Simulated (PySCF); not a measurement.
Al(Me)(OH)2(PH3) (CH8AlO2P), SMILES P.[OH][Al]([CH3])[OH] (of its parts, which are bonded in the computed structure), neutral, multiplicity 1. Atoms are numbered in the order given.

```xyz
13

Al     0.0664     0.3028     0.6641
C      2.0067     0.3396     0.8705
H      2.4548    -0.6674     0.9351
H      2.3131     0.8825     1.7824
H      2.4844     0.8584     0.0211
O     -0.9892    -0.5908     1.6962
H     -0.6943    -1.1386     2.4275
O     -0.6901     1.6466    -0.1271
H     -1.6121     1.8541     0.0536
P     -0.2180    -0.8746    -1.6458
H      0.1217    -2.1498    -2.1836
H      0.3090    -0.0834    -2.6984
H     -1.5749    -0.8565    -2.0595
```

Coordinates come from a r2SCAN-D4/def2-SVP optimisation. The structure was generated by enumeration; whether it is a known compound was not checked. Other conformers were not sampled.

Calculation: TDA-M06-2X/def2-SVPD run with PySCF.

Vertical excitations. Isolated molecule, no solvent.

```json
[
 {"state": "S1", "energy (eV)": "6.67", "λ (nm)": "186", "f": "0.096", "main pairs": "HOMO→LUMO 91 %"},
 {"state": "S2", "energy (eV)": "6.91", "λ (nm)": "179", "f": "0.046", "main pairs": "HOMO→LUMO+1 87 %"},
 {"state": "S3", "energy (eV)": "7.14", "λ (nm)": "174", "f": "0.059", "main pairs": "HOMO→LUMO+2 74 %"},
 {"state": "S4", "energy (eV)": "7.39", "λ (nm)": "168", "f": "0.139", "main pairs": "HOMO−1→LUMO 68 %, HOMO→LUMO+3 17 %"},
 {"state": "S5", "energy (eV)": "7.54", "λ (nm)": "165", "f": "0.012", "main pairs": "HOMO−2→LUMO 50 %, HOMO→LUMO+3 13 %, HOMO→LUMO+2 8 %"},
 {"state": "S6", "energy (eV)": "7.78", "λ (nm)": "159", "f": "0.070", "main pairs": "HOMO→LUMO+3 47 %, HOMO→LUMO+4 16 %, HOMO−1→LUMO 7 %"},
 {"state": "S7", "energy (eV)": "7.91", "λ (nm)": "157", "f": "0.006", "main pairs": "HOMO−1→LUMO+1 67 %, HOMO→LUMO+5 14 %"},
 {"state": "S8", "energy (eV)": "8.05", "λ (nm)": "154", "f": "0.080", "main pairs": "HOMO−1→LUMO+2 46 %, HOMO→LUMO+5 12 %, HOMO→LUMO+6 9 %, HOMO→LUMO+4 7 %"},
 {"state": "S9", "energy (eV)": "8.19", "λ (nm)": "151", "f": "0.003", "main pairs": "HOMO→LUMO+4 30 %, HOMO−1→LUMO 12 %, HOMO→LUMO+3 10 %, HOMO−4→LUMO 10 %"},
 {"state": "S10", "energy (eV)": "8.26", "λ (nm)": "150", "f": "0.078", "main pairs": "HOMO−3→LUMO 21 %, HOMO→LUMO+4 12 %, HOMO−2→LUMO+2 11 %, HOMO−3→LUMO+2 10 %"},
 {"state": "T1", "energy (eV)": "6.25", "λ (nm)": "198", "f": "0", "main pairs": "HOMO→LUMO+1 65 %, HOMO−1→LUMO+1 13 %"},
 {"state": "T2", "energy (eV)": "6.35", "λ (nm)": "195", "f": "0", "main pairs": "HOMO→LUMO+2 45 %, HOMO→LUMO 21 %, HOMO−1→LUMO+2 15 %"},
 {"state": "T3", "energy (eV)": "6.50", "λ (nm)": "191", "f": "0", "main pairs": "HOMO→LUMO 66 %, HOMO→LUMO+2 14 %"},
 {"state": "T4", "energy (eV)": "7.10", "λ (nm)": "175", "f": "0", "main pairs": "HOMO−1→LUMO 48 %, HOMO→LUMO+3 20 %"}
]
```
Triplets are in the Tamm–Dancoff approximation.
